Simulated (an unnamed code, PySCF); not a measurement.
Energy difference 2 R1 → P1 + P2, each structure at its B3LYP-D3(BJ)/def2-SVP stationary point, reached from a drawn start (curvature not checked).
P1: H2O (SMILES O), charge 0, multiplicity 1.
R1, H4O4Si (SMILES O[Si](O)(O)O) (charge 0, multiplicity 1):
```xyz
9

Si     0.0000     0.0000     0.0000
O      0.9999     0.9821     0.8747
H      1.8247     0.5776     1.1682
O     -0.9999    -0.9821     0.8747
H     -1.8247    -0.5776     1.1682
O      0.9821    -0.9999    -0.8747
H      0.5776    -1.8247    -1.1682
O     -0.9821     0.9999    -0.8747
H     -0.5776     1.8247    -1.1682
```
P2: H6O7Si2 (SMILES O[Si](O)(O)O[Si](O)(O)O), charge 0, multiplicity 1.

P less R. No zero-point or thermal terms. One arrangement of each flexible species, with no search for the lowest.

Cores are frozen in the correlated methods.

Programs: unnamed code (Gaussian basis) for Hartree–Fock, density functionals and correlated methods; PySCF for the D3/D4 terms. Each number belongs to the level named beside it.

PBE/def2-TZVPP gives -11.1 kJ/mol for the reaction energy.

Problem. Where do these levels fall relative to PBE: PBE-D3(BJ)/def2-TZVPP, r2SCAN/def2-TZVPP, PBE0/def2-TZVPP, wB97M-V/def2-TZVPP, MP2/cc-pV(Q+d)Z, CCSD(T)/cc-pV(D+d)Z.

Solution. Reaction energy at each level less that at PBE: PBE-D3(BJ)/def2-TZVPP -6.4; r2SCAN/def2-TZVPP -4.6; PBE0/def2-TZVPP -1.5; wB97M-V/def2-TZVPP -8.0; MP2/cc-pV(Q+d)Z -9.0; CCSD(T)/cc-pV(D+d)Z -14.6 kJ/mol. 0 of 6 lie above PBE; the widest gap is to CCSD(T)/cc-pV(D+d)Z.

The unnamed code is a program for electronic structure.
